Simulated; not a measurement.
The table gives one normalised radial function P(r) = r R(r) of Hs4+ in [Rn] 5f14 6d4 (r in bohr). All-electron calculation, non-relativistic Kohn-Sham, PBE, spin-polarised, spherical densities, point nucleus; open shells are filled with parallel spins first (spin-orbit coupling, left out, can overturn this in heavy ions); relativity is left out, which matters for an element this heavy. Program: a radial shooting solver on a logarithmic mesh with Libxc functionals.

r,P
0.002053,0.0776
0.003213,0.1059
0.005029,0.1318
0.007871,0.1376
0.01232,0.0926
0.01928,-0.0294
0.03018,-0.1858
0.04723,-0.1908
0.07393,0.1118
0.1148,0.2995
0.1797,-0.2005
0.2812,-0.2979
0.4402,0.5532
0.6889,-0.0163
1.078,-1.0673
1.688,-0.6824
2.642,-0.1150
4.135,-0.0038

Which n and l does it have? It may be an empty orbital.

Answer. n = 6, l = 0: the number of nodes gives n - l - 1 = 5, the rise at small r (about r^(l+1)) gives l, and the extent must fit the shell. The curve is that of 6s up; the table hardly tells the two spins apart. 6s up: eigenvalue -105.16 eV, 5 radial nodes at r = 0.0177, 0.0648, 0.157, 0.330, 0.685 bohr, <r> = 1.26 bohr, 90 % of the charge inside 1.77 bohr.

Time and hardware: the run behind this took 0.27 s of wall time on one thread (processor not recorded).
